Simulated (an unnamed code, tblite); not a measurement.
Cost and result up the ladder for [TcO(CH3)4]- (C₄H₁₂OTc⁻) (18 atoms). Total charge -1; singlet. Geometry: PBE-D4/def2-SVPD.

```xyz
18

Tc    0.2494   -0.1778   -0.7079
O     0.7926   -0.5651   -2.2497
C    -1.1954   -1.5581    0.0469
H    -1.9635   -1.7575   -0.7332
H    -1.7334   -1.0889    0.9009
H    -0.7767   -2.5252    0.4067
C    -1.4635    1.0983   -0.7147
H    -1.5747    1.5611    0.2914
H    -2.4250    0.5914   -0.9573
H    -1.3004    1.9375   -1.4271
C     1.1498    1.5906    0.0824
H     0.7490    2.5449   -0.3288
H     2.2499    1.5534   -0.0808
H     0.9991    1.6127    1.1849
C     1.4180   -1.0658    0.8440
H     2.3973   -0.5711    1.0354
H     1.5882   -2.1408    0.6128
H     0.8393   -1.0395    1.7943
```

The unnamed code on 4 threads of Intel Xeon Platinum 8488C on a shared host; xTB runs through tblite. Times are rough, summed over both states, and most runs start from the orbitals of an earlier one. PBE0-D4/def2-TZVPD serves as the yardstick here, not as an exact answer. The other state is a doublet.

In the def2 sets Tc takes a core potential; there is no spin–orbit coupling. The xTB rows come from tblite.

Raw xTB energies of ions are shifted by several eV.

```tsv
level	functions	wall time	vertical IE (eV)	difference from PBE0-D4/def2-TZVPD (eV)	remarks
GFN2-xTB	41	–	7.11	5.07	–
GFN1-xTB	53	–	8.67	6.62	–
PBE-D4/def2-TZVPD	336	11 s	1.92	-0.12	HOMO above zero (-1 singlet)
r2SCAN-D4/def2-TZVPD (with forces)	336	19 s	1.78	-0.26	HOMO above zero (-1 singlet)
PBE0-D4/def2-TZVPD (with forces)	336	24 s	2.04	0.00	–
```
